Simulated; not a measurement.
Reaction (substitution at a C–Cl bond): `ClC1[SiH2][SiH2]1` + CH₃OH → `COC1[SiH2][SiH2]1` + HCl

Program: an electronic-structure code. Geometries: PBE0-D4/def2-TZVP. ΔE: electronic, gas phase. CCSD(T)/CBS adds triple-zeta CCSD(T) − MP2 to the extrapolated MP2 energy (def2 sets, frozen cores). This one scheme is used for every species. DFT in def2-TZVPP. Each species was taken in one conformer, which may not be the lowest. Close contacts that the SMILES don't draw, and that count in the energies: H···Si 1.61 Å in `ClC1[SiH2][SiH2]1`.

| level | ΔE (kJ/mol) |
| --- | --- |
| CAM-B3LYP-D4 | -19.5 |
| BLYP | -11.1 |

(1) What does CCSD(T)/CBS give? (Best estimate.)

Largest T1 diagnostic among the species: 0.015.

Answers

(1) The calculation gave: -10.2 kJ/mol. The listed levels differ from it by -9.3, -0.9 kJ/mol.

From BLYP to BHLYP (50 % exact exchange), in def2-TZVPP and without D4, ΔE moves by −5.7 kJ/mol. Leaving LDA and LC-ωPBE aside and taking each functional with its dispersion term where it has one, the values, not all of them listed here, spread over 19.7 kJ/mol, from ωB97X-V to ωB97M-V. LDA lies −4.9 kJ/mol from PBE without D4. At CCSD(T), def2-SVP lies −21.8 kJ/mol from the extrapolated value and def2-TZVPP −4.0 kJ/mol.

CCSD(T)/CBS has its own doubt, a few kJ/mol and more with outer-core shells, so smaller differences from it don't rank the levels.

Wall times of runs on species here (2 to 13 atoms): CCSD(T)/def2-SVP single point (4 runs), 0.1 to 4.7 s each; PBE0-D4/def2-TZVP vibrational analysis (4 runs), 1.5 s to 3 min each. They ran on 2 to 4 threads of Arm Neoverse V1 or Intel Xeon 6975P-C (where recorded). Some hosts were shared, so the times are rough. The program was a development build.
